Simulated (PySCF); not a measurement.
Family: O-capped tin trimers [(RSn)3O(OH)3(HCO2)3]+. Gas-phase values, no solvent. Each species was relaxed from one start; no search for lower structures was made at this level. In the def2 sets, heavy atoms carry core potentials.

All values below come from PySCF with ωB97X-D3(BJ)/def2-SVP // PBE0-D3(BJ)/def2-SVP. All candidates: charge +1, multiplicity 1. Delta-SCF ions had no search for a lower state. Excitations are Tamm–Dancoff values on a coarser integration grid. The basis has no diffuse functions, so Rydberg states are missing or too high.

```json
{
 "HOMO": "-14.41 eV",
 "vertical electron affinity (Delta-SCF)": "2.73 eV",
 "T1 excitation (TDA)": "6.30 eV"
}
```

Identify which member has these values.
(A) [(CF3CH2Sn)3O(OH)3(HCO2)3]+
(B) [(CH3Sn)3O(OH)3(HCO2)3]+
(C) [(i-C3H7Sn)3O(OH)3(HCO2)3]+
(D) [(CF3Sn)3O(OH)3(HCO2)3]+

A, [(CF3CH2Sn)3O(OH)3(HCO2)3]+. The others give [(CH3Sn)3O(OH)3(HCO2)3]+: -13.93 eV, 2.29 eV, 6.26 eV; [(i-C3H7Sn)3O(OH)3(HCO2)3]+: -13.00 eV, 2.39 eV, 5.63 eV; [(CF3Sn)3O(OH)3(HCO2)3]+: -14.59 eV, 3.38 eV, 5.85 eV
